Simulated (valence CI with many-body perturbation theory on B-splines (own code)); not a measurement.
The numbers below are computed, except where a source is named.
# Hs⁹⁴⁺: what the settings do

Method: valence CI with perturbative core correlation (CI+MBPT): four valence electrons over a frozen Dirac-Fock core [Ne], radial functions for each j: 6 s, 6 p, 5 d, 3 f, 1 g, with the one-electron correlation potential Σ1, the two-electron term Σ2, the three-electron term Σ3, Breit, model QED; selected CI, second order for the rest, scaled by the run's own slope (own B-spline code, finite nucleus).

No measured spectrum was set against this ion. As an estimate, large intervals hold to a few tenths of a per cent, small ones and those within an open d or f shell to about a per cent.

The reference run has the lowest level (3s^2 3p1/2^2) J=0 and an ionisation energy of 17464.2 eV. Its largest variational space holds 10000 state functions.

Levels are named by their leading jj configuration (3d3/2^4 stands for four electrons in 3d with j = 3/2), which in mixed levels can hold well under half, so a name can repeat and another be missing.

Changed runs:
A. selection threshold (hartree) 2e-08 → 1e-06; factor on the speed of light 1 → 100; QED terms on → off
B. natural orbitals for correlation on → off; factor on the speed of light 1 → 100; QED terms on → off
C. Breit term on → off; QED terms on → off
D. scale of Σ2 1 → -1 (bad on purpose)

Excitation energies of the reference run in eV, and shifts in cm⁻¹:

```tsv
Level	Reference	A	B	C	D
(3s^2 3p1/2 3p3/2) J=1	2423.7	-19548316	-19548316	+225810	-7340
(3s^2 3p1/2 3p3/2) J=2	2436.4			+240027	-6746
(3s 3p1/2^2 3p3/2) J=2	2743.1			+225472	-4397
(3s 3p1/2^2 3p3/2) J=1	2776.0			+229115	-1311
(3s^2 3p1/2 3d3/2) J=2	2779.9			+287066	-2223
(3s^2 3p1/2 3d3/2) J=1	2870.3			+255517	+13140
(3s 3p1/2^2 3d3/2) J=1	3108.0			+253015	+1938
(3s 3p1/2^2 3d3/2) J=2	3121.3			+265068	+2496
(3s^2 3p1/2 3d5/2) J=2	3275.0			+331621	+2747
(3s^2 3p1/2 3d5/2) J=3	3279.7			+354771	+1094
(3s 3p1/2^2 3d5/2) J=3	3595.7			+333557	+5817
(3s 3p1/2^2 3d5/2) J=2	3620.7			+322236	+6045
Ionisation energy (eV)	17464.2	-3012.8	-3013.0	+51.3	-1.2
```

A blank means that the level has no clear partner in that run.

Cost: 5 timed runs behind this needed 10 to 12 s of wall time each (median 11 s), on one thread of Arm Neoverse V2. The hosts were shared with other jobs.
